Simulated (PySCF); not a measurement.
Spectrum to structure. Level of theory: PySCF 2.14.0, density-fitted response routines, TDDFT CAM-B3LYP/def2-SVPD, vertical, gas phase, core orbitals frozen in the response. Geometries: PBE0-D3(BJ)/def2-SVP, one conformer each. The highest level found (8.62 eV, f 0.038 so far) is left out, since the window may have cut off a degenerate partner.

```
state  ν̃ (cm⁻¹)       f      main configurations (H = HOMO, L = LUMO)
   S1      48920  0.0000                          H-1/H→L+1/L+2 (≥78%)
   S2      51030  0.0022                          H-1/H→L+1/L+2 (≥72%)
   S3      51030  0.0022                          H-1/H→L+1/L+2 (≥72%)
   S4      62160   0.091              H-1/H→L (≥81%), H-1/H→L+3 (≥11%)
   S5      62170   0.091              H-1/H→L (≥81%), H-1/H→L+3 (≥11%)
   S6      66770   0.010            H-1/H→L+3 (≥53%), H-3/H-2→L (≥31%)
   S7      66790   0.010            H-1/H→L+3 (≥53%), H-3/H-2→L (≥30%)
   S8      67800   0.562  H-1/H→L+1/L+2 (≥67%), H-3/H-2→L+1/L+2 (≥13%)
   S9      68700  0.0001                        H-3/H-2→L+1/L+2 (≥78%)
```

Triplets computed (Tamm–Dancoff): 4.97, 5.45, 5.45 eV.

Orbital energies (eV): HOMO-3 -10.35, HOMO-2 -10.34, HOMO-1 -9.21, HOMO -9.21, LUMO 1.14, LUMO+1 1.45, LUMO+2 1.45.

Question: Which structure fits?
A. `C1=C[C@H]2CC[C@@H]1C2`
B. `C1SCCCS1`
C. `[Si](C)(C)(C#C)C`

Answer: C. Its S1 lies at 6.06 eV; the nearest of the others has S1 at 6.57 eV. S1 is HOMO-1/HOMO→LUMO+1/LUMO+2 (≥78%). Löwdin shares by element: HOMO (one of a set within 0.03 eV) carbon 80% or more, silicon 7%; LUMO carbon 28% or more, silicon 18% (atoms not listed hold the other 54%). At the same level the other candidates give, for their lowest levels:
- `C1=C[C@H]2CC[C@@H]1C2`: 6.57 eV (f 0.129); 6.77 eV (f 0.037); 7.62 eV (f 0.011); 7.64 eV (f 0.001); 7.65 eV (f 0.001); T1 4.05 eV; HOMO -8.16, LUMO 1.39 eV
- `C1CSCSC1`: 5.22 eV (f 0.005); 5.48 eV (f 0.001); 6.07 eV (f 0.046); 6.29 eV (f 0.034); 6.30 eV (f 0.001); T1 4.75 eV; HOMO -7.62, LUMO 1.01 eV

Orbitals of the list HOMO-3 to LUMO+2 that lie within 0.01 eV of each other are written together with a slash and their weights summed (≥ marks a lower bound); for degenerate orbitals outside that list single weights are arbitrary.

Timing: 3 timed runs behind this (TDDFT CAM-B3LYP/def2-SVPD; inputs of 14 to 17 atoms) needed 71 s to 1.7 min of wall time each, on one thread of Intel Xeon at 2.5 GHz (where recorded). Some hosts were shared with other jobs.
